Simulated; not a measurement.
Consider the redistribution: `P[SiH2]CCl` + `C[CH2][Al]([CH3])[OH]` → `CC[SiH2]P` + `[CH3][Al]([OH])[CH2]Cl`.

Isolated molecules relaxed with PBE0-D4/def2-TZVP; ΔE leaves out vibrations. CCSD(T)/CBS adds triple-zeta CCSD(T) − MP2 to the extrapolated MP2 energy (def2 sets, frozen cores). DFT in def2-TZVPP. B3LYP here is the variant with VWN-RPA as its local correlation; programs differ in this. Each species was taken in one conformer, which may not be the lowest. Close contacts that the SMILES don't draw, and that count in the energies: Cl···Al 2.60 Å in `[CH3][Al]([OH])[CH2]Cl`.

```csv
level,ΔE (eV)
PBE-D4,-0.16
PBE0-D4,-0.17
B3LYP-D4,-0.16
B2PLYP,-0.15
PBE,-0.15
B3LYP,-0.14
MP2/def2-TZVPP,-0.17
HF/CBS(def2),-0.16
```

(1) What does CCSD(T)/CBS give? (Best estimate.)

Largest T1 diagnostic among the species: 0.012.

## Answers

(1) Computed: -0.16 eV. The listed levels differ from it by 0.00, -0.01, 0.00, 0.01, 0.01, 0.02, -0.01, 0.00 eV.

CCSD(T)/CBS has its own doubt, a few kJ/mol and more with outer-core shells, so smaller differences from it don't rank the levels.

Wall times of runs on species here (10 to 14 atoms): PBE-D4/def2-TZVPP single point (4 runs), 1.8 to 4.2 s each; PBE0-D4/def2-TZVP vibrational analysis (3 runs), 2.3 to 3.4 min each. They ran on 2 to 4 threads of Arm Neoverse V1 or Intel Xeon Platinum 8488C (where recorded). Some hosts were shared, and the program was a development build.
